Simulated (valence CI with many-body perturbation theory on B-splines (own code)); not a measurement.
Pa⁷⁶⁺: calculated level list

Calculated by relativistic CI+MBPT: five valence electrons over a frozen Dirac-Fock core [Ne], a basis of 11 s, 11 p, 10 d, 8 f, 5 g, 2 h functions for each j, with the one-electron correlation potential Σ1, the two-electron term Σ2, the three-electron term Σ3, Breit, model QED; selected CI, second order for the rest, scaled by the run's own slope (own B-spline code, finite nucleus).

No measured spectrum was set against this ion. As an estimate, large intervals hold to a few tenths of a per cent, small ones and those within an open d or f shell to about a per cent. Among the levels kept, up to 3300 cm⁻¹ of a level comes from second order outside the variational space, and about a tenth of that is noise between levels of different J, which matters for small intervals.

Levels 1 to 45 of 174, with energies above the lowest level, (3s^2 3p1/2^2 3p3/2) J=3/2. "Leading %" is the weight of the configuration and term that name the level; weights of strongly mixed levels are sums over their largest components and can fall short. In the jj column 3d3/2^4 stands for four electrons in 3d with j = 3/2. Lifetimes count E1, E2, E3, M1 and M2 decay at the calculated energies, and are blank where another channel may lead or the interval is too uncertain; long ones can be off by a factor of two.

```
No.  Configuration  Term    J  E (× 10³ cm⁻¹)  Leading %     Second component      g  Lifetime                      Leading jj
  1        3s2.3p3   2P°  3/2            0.00         49     27 % 3s2.3p3 2D°  1.322                3s^2 3p1/2^2 3p3/2 (100 %)
  2     3s2.3p2.3d    2D  3/2          2422.5         43   32 % 3s2.3p2.3d 4F  0.773   46.4 ps      3s^2 3p1/2^2 3d3/2 (100 %)
  3     3s2.3p2.3d    2D  5/2          4275.2         36   19 % 3s2.3p2.3d 4D  1.183   1.27 ps      3s^2 3p1/2^2 3d5/2 (100 %)
  4        3s2.3p3   4S°  3/2          7760.8         55     44 % 3s2.3p3 2D°  1.448    122 ps      3s^2 3p1/2 3p3/2^2 (100 %)
  5        3s2.3p3   2D°  5/2          7876.5        100                       1.177    193 ps      3s^2 3p1/2 3p3/2^2 (100 %)
  6        3s2.3p3   2P°  1/2          8041.5         99                       0.635    207 ps       3s^2 3p1/2 3p3/2^2 (99 %)
  7         3s.3p4    4P  5/2          9752.7         64       29 % 3s.3p4 2D  1.437    501 fs       3s 3p1/2^2 3p3/2^2 (93 %)
  8         3s.3p4    2P  3/2           10013         27       18 % 3s.3p4 2D  1.119    307 fs       3s 3p1/2^2 3p3/2^2 (52 %)
  9         3s.3p4    2S  1/2           10073         51       19 % 3s.3p4 4P  1.872    296 fs       3s 3p1/2^2 3p3/2^2 (77 %)
 10     3s2.3p2.3d    4F  5/2           10145         47   43 % 3s2.3p2.3d 2F  0.955   54.5 ps   3s^2 3p1/2 3p3/2 3d3/2 (98 %)
 11     3s2.3p2.3d    4D  1/2           10188         76   14 % 3s2.3p2.3d 2P  0.312   23.9 ps   3s^2 3p1/2 3p3/2 3d3/2 (96 %)
 12     3s2.3p2.3d    4D  3/2           10203         26   26 % 3s2.3p2.3d 4F  0.911    486 fs   3s^2 3p1/2 3p3/2 3d3/2 (84 %)
 13     3s2.3p2.3d    2G  7/2           10268         56   25 % 3s2.3p2.3d 2F  0.999    236 ps   3s^2 3p1/2 3p3/2 3d3/2 (99 %)
 14     3s2.3p2.3d    2D  5/2           10601         37   25 % 3s2.3p2.3d 2F  1.133   53.8 fs   3s^2 3p1/2 3p3/2 3d3/2 (95 %)
 15     3s2.3p2.3d    2P  1/2           10739         34   27 % 3s2.3p2.3d 4P  1.657   37.1 fs   3s^2 3p1/2 3p3/2 3d3/2 (83 %)
 16     3s2.3p2.3d    2D  3/2           10772         24   19 % 3s2.3p2.3d 4P  1.195   24.8 fs   3s^2 3p1/2 3p3/2 3d3/2 (68 %)
 17     3s2.3p2.3d    4D  7/2           11852         48   36 % 3s2.3p2.3d 4F  1.295    131 ps  3s^2 3p1/2 3p3/2 3d5/2 (100 %)
 18     3s2.3p2.3d    2G  9/2           11981         65   35 % 3s2.3p2.3d 4F  1.168   3.71 ns  3s^2 3p1/2 3p3/2 3d5/2 (100 %)
 19     3s2.3p2.3d    2P  3/2           11997         47   23 % 3s2.3p2.3d 4P  1.309   1.46 ps   3s^2 3p1/2 3p3/2 3d5/2 (99 %)
 20     3s2.3p2.3d    2F  5/2           12033         40   23 % 3s2.3p2.3d 2D  1.097   1.77 ps   3s^2 3p1/2 3p3/2 3d5/2 (99 %)
 21      3s.3p3.3d   4D°  5/2           12139         29   16 % 3s.3p3.3d 6D°  1.231   9.17 ps   3s 3p1/2^2 3p3/2 3d3/2 (97 %)
 22      3s.3p3.3d   4D°  3/2           12158         28   19 % 3s.3p3.3d 6D°  1.209   2.29 ps   3s 3p1/2^2 3p3/2 3d3/2 (97 %)
 23      3s.3p3.3d   4P°  1/2           12189         47   25 % 3s.3p3.3d 6D°  2.265   8.77 ps   3s 3p1/2^2 3p3/2 3d3/2 (98 %)
 24     3s2.3p2.3d    2D  5/2           12207         40   39 % 3s2.3p2.3d 4P  1.284    552 fs   3s^2 3p1/2 3p3/2 3d5/2 (98 %)
 25     3s2.3p2.3d    2F  7/2           12242         68   17 % 3s2.3p2.3d 4F  1.126    710 fs   3s^2 3p1/2 3p3/2 3d5/2 (99 %)
 26      3s.3p3.3d   2F°  7/2           12259         26   22 % 3s.3p3.3d 4F°  1.205   8.39 ps   3s 3p1/2^2 3p3/2 3d3/2 (98 %)
 27     3s2.3p2.3d    2D  3/2           12335         59   23 % 3s2.3p2.3d 2P  0.930    980 fs   3s^2 3p1/2 3p3/2 3d5/2 (99 %)
 28     3s2.3p2.3d    2P  1/2           12367         55   38 % 3s2.3p2.3d 2S  1.217    730 fs   3s^2 3p1/2 3p3/2 3d5/2 (98 %)
 29      3s.3p3.3d   2D°  3/2           12431         20   11 % 3s.3p3.3d 4D°  1.008    319 fs   3s 3p1/2^2 3p3/2 3d3/2 (82 %)
 30     3s2.3p.3d2   4G°  5/2           12497         23   16 % 3s.3p3.3d 2F°  0.828    280 fs   3s 3p1/2^2 3p3/2 3d3/2 (55 %)
 31      3s.3p3.3d   4D°  1/2           12577         39   26 % 3s.3p3.3d 2P°  0.542    141 fs   3s 3p1/2^2 3p3/2 3d3/2 (83 %)
 32     3s2.3p.3d2   4G°  5/2           12768         28  20 % 3s2.3p.3d2 2F°  0.832   55.3 fs       3s^2 3p1/2 3d3/2^2 (54 %)
 33     3s2.3p.3d2   2P°  1/2           13204         40  31 % 3s2.3p.3d2 4D°  0.630   39.0 fs       3s^2 3p1/2 3d3/2^2 (83 %)
 34     3s2.3p.3d2   2D°  3/2           13255         34  26 % 3s2.3p.3d2 4F°  0.801   24.7 fs       3s^2 3p1/2 3d3/2^2 (81 %)
 35      3s.3p3.3d   4F°  9/2           13837         51   25 % 3s.3p3.3d 6D°  1.323   14.1 ps   3s 3p1/2^2 3p3/2 3d5/2 (99 %)
 36      3s.3p3.3d   4D°  5/2           14025         29   20 % 3s.3p3.3d 4P°  1.352    526 fs   3s 3p1/2^2 3p3/2 3d5/2 (97 %)
 37      3s.3p3.3d   4D°  7/2           14095         33   20 % 3s.3p3.3d 2F°  1.264    860 fs   3s 3p1/2^2 3p3/2 3d5/2 (95 %)
 38      3s.3p3.3d   2D°  3/2           14139         35   17 % 3s.3p3.3d 4D°  1.109    561 fs   3s 3p1/2^2 3p3/2 3d5/2 (94 %)
 39      3s.3p3.3d   2F°  7/2           14250         25   16 % 3s.3p3.3d 4D°  1.168    163 fs   3s 3p1/2^2 3p3/2 3d5/2 (83 %)
 40      3s.3p3.3d   2P°  1/2           14376         47   29 % 3s.3p3.3d 4D°  0.745    965 fs   3s 3p1/2^2 3p3/2 3d5/2 (96 %)
 41     3s2.3p.3d2   4F°  5/2           14384         14   14 % 3s.3p3.3d 2D°  1.102    354 fs   3s 3p1/2^2 3p3/2 3d5/2 (62 %)
 42      3s.3p3.3d   2P°  3/2           14421         26   11 % 3s.3p3.3d 4P°  1.343    210 fs   3s 3p1/2^2 3p3/2 3d5/2 (80 %)
 43     3s2.3p.3d2   4G°  7/2           14444         50  15 % 3s2.3p.3d2 2G°  1.011    771 fs   3s^2 3p1/2 3d3/2 3d5/2 (95 %)
 44     3s2.3p.3d2   2D°  5/2           14494         22  18 % 3s2.3p.3d2 4G°  1.038    453 fs   3s^2 3p1/2 3d3/2 3d5/2 (85 %)
 45     3s2.3p.3d2   4D°  3/2           14549         42  18 % 3s2.3p.3d2 2D°  1.136    734 fs   3s^2 3p1/2 3d3/2 3d5/2 (97 %)
```

The ionisation energy to 3s2.3p2 3P_0 of the next ion comes out as 9949.4 eV (NIST: 9950 ± 110 eV (theoretical)). All 174 levels together are meant to be complete up to 23535 × 10³ cm⁻¹.

Timing: the calculation behind this needed 2.6 min of wall time on one thread of Arm Neoverse V1. The host was shared, so the time is rough.
